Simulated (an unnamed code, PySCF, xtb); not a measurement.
Isomers of C3H7N. Gas-phase values, no solvent. One relaxed conformer stands for each flexible species; it need not be the lowest. Strings in code marks are SMILES.

Quantity: electronic energy of isomers of C3H7N relative to `C/C=C\N`, in eV.

Level 1: B3LYP-D3(BJ)/def2-TZVP // PBE0-D4/def2-TZVP (PySCF)
Level 2: PBE0-D4/def2-TZVP (PySCF)
Level 3: HF/cc-pVTZ // PBE0-D4/def2-TZVP (unnamed code)
Level 4: GFN2-xTB (xtb)

| species | level 1 | level 2 | level 3 | level 4 |
|---|---|---|---|---|
| `C=CNC` (C–C–N–C torsion 152°) | 0.310 | (withheld) | 0.267 | 0.002 |
| `C=NCC` (C–N–C–C torsion 122°) | (withheld) | (withheld) | 0.157 | -0.046 |
| `NC1CC1` | 0.60 | 0.379 | (withheld) | 0.145 |
| `C/C=C/N` | 0.014 | 0.013 | -0.024 | -0.047 |
| `C/C=N\C` | 0.238 | 0.277 | 0.178 | -0.215 |

Question: Complete the blanks.

Answer: 
- `C=CNC` (C–C–N–C torsion 152°), level 2: 0.340
- `C=NCC` (C–N–C–C torsion 122°), level 1: 0.269
- `C=NCC` (C–N–C–C torsion 122°), level 2: 0.321
- `NC1CC1`, level 3: 0.50
